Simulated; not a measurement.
Reactions of C2H7BO (`CBOC`).

Program: an electronic-structure code. Geometries: PBE0-D4/def2-TZVP. ΔE: electronic, gas phase. CCSD(T)/CBS adds triple-zeta CCSD(T) − MP2 to the extrapolated MP2 energy (def2 sets, frozen cores). This one scheme is used for every species, atoms too. DFT in def2-TZVPP. Open shells (•) are unrestricted, without spin–orbit coupling. Spin–orbit coupling would lower the free atoms: a little for B, C, O. For Se, Ti outer-core shells are correlated without core-valence functions, so the limit isn't a true one: a few kJ/mol of doubt a bond, and 10 to 20 or more in all where bonds break to atoms. Scalar relativity is left out up to krypton. Each species was taken in one conformer, which may not be the lowest.

```csv
reaction,ωB97M-V (kcal/mol),PBE0-D4 (kcal/mol),r2SCAN-D4 (kcal/mol),ωB97X-V (kcal/mol)
`CBOC` → `[CH3]`• + `CB[O]`•,85.0,81.5,74.8,85.1
`CBOC` + `[OH][Ti]([F])([Cl])[SeH]` → `C[Se][Ti]([OH])([F])[Cl]` + `CBO`,-10.6,-11.0,-11.0,-9.8
`CBOC` + CH₃NH₂ → `COBCN` + CH₄,0.7,0.9,0.8,0.8
`CBOC` + `CC(O)=S` → `CBCC(O)=S` + CH₃OH,40.2,38.9,40.0,40.1
`CBOC` → B• + 2 C• + 7 H• + O•,1029.4,1028.5,1029.8,1026.4
`CBOC` + HCl → `CBCl` + CH₃OH,12.2,11.2,11.7,12.0
`CBOC` + NH₃ → `CBN` + CH₃OH,3.0,2.2,3.1,3.1
`CBOC` → `[CH2]` (triplet) + `CBO`,92.8,91.5,87.0,95.4
```

Task: Give the CCSD(T)/CBS values in the same order. (Estimate.)

Result: the program gave: 86.8, -12.1, 0.8, 39.7, 1023.9, 12.1, 3.3, 91.9 kcal/mol.

Largest T1 diagnostic: 0.032, for `CB[O]`•, so its coupled-cluster energy is less sure.

Wall times of runs on species here (2 to 13 atoms): PBE0-D4/def2-TZVPP single point (17 runs), 0.2 to 7.5 s each on 2 to 4 threads, plus one NVIDIA H100 GPU for one of the runs; PBE0-D4/def2-TZVP vibrational analysis (13 runs), 1.5 s to 2.5 min each on 2 threads. They ran on AMD EPYC 7R13 or Arm Neoverse V1 (where recorded). Some hosts and some GPUs were shared with other jobs. The program was a development build.
